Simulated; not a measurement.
All-electron atom: Mc in [Rn] 5f14 6d9.75 7s2 7p3 7d0.25 (fractional occupations, a model configuration).

Method: Dirac Kohn-Sham, PBE, spin-unpolarised, spherical densities, point nucleus; open shells fill j = l - 1/2 first; computed with a radial shooting solver on a logarithmic mesh with Libxc functionals.

Energy parts (eV):
part                       energy
total                 -1393851.89
kinetic                2131673.85
electron-nucleus      -3994807.70
Hartree                 489639.23
exchange-correlation    -20357.28

Orbitals (lengths in bohr, moments of r in powers of bohr; <r^-3> diverges for s and p1/2):
| orbital | occ. | eigenvalue (eV) | <r^-3> |
|---|---|---|---|
| 1s1/2 | 2 | -208202.0 | - |
| 2s1/2 | 2 | -42918.00 | - |
| 2p1/2 | 2 | -41554.19 | - |
| 2p3/2 | 4 | -28794.48 | 82180 |
| 3s1/2 | 2 | -11563.61 | - |
| 3p1/2 | 2 | -10971.71 | - |
| 3p3/2 | 4 | -7867.654 | 22640 |
| 3d3/2 | 4 | -7070.008 | 4110 |
| 3d5/2 | 6 | -6564.671 | 2665 |
| 4s1/2 | 2 | -3351.532 | - |
| 4p1/2 | 2 | -3074.473 | - |
| 4p3/2 | 4 | -2181.984 | 6726 |
| 4d3/2 | 4 | -1791.596 | 1201 |
| 4d5/2 | 6 | -1653.589 | 748.8 |
| 4f5/2 | 6 | -1142.372 | 205.5 |
| 4f7/2 | 8 | -1101.414 | 185.0 |
| 5s1/2 | 2 | -897.4026 | - |
| 5p1/2 | 2 | -775.0572 | - |
| 5p3/2 | 4 | -514.6496 | 1956 |
| 5d3/2 | 4 | -348.3168 | 318.6 |
| 5d5/2 | 6 | -312.6154 | 194.4 |
| 5f5/2 | 6 | -114.6861 | 41.06 |
| 5f7/2 | 8 | -106.7640 | 36.35 |
| 6s1/2 | 2 | -177.6086 | - |
| 6p1/2 | 2 | -132.5708 | - |
| 6p3/2 | 4 | -74.4679 | 408.5 |
| 6d3/2 | 4 | -24.6193 | 45.72 |
| 6d5/2 | 5.75 | -19.6989 | 26.05 |
| 7s1/2 | 2 | -18.9845 | - |
| 7p1/2 | 2 | -9.0629 | - |
| 7p3/2 | 1 | -3.7891 | 29.10 |
| 7d3/2 | 0.25 | -0.2775 | 0.01699 |

The highest occupied level is 7d3/2 at -0.278 eV. Summed over all electrons, <r^2> = 203.4 bohr^2, which gives a Langevin (diamagnetic) susceptibility term of -161 x 10^-6 cm^3/mol.

Empty levels of this run are not shown, since the potential may be unsettled where no density lies.

The run behind this took 0.35 s of wall time on one thread (processor not recorded).
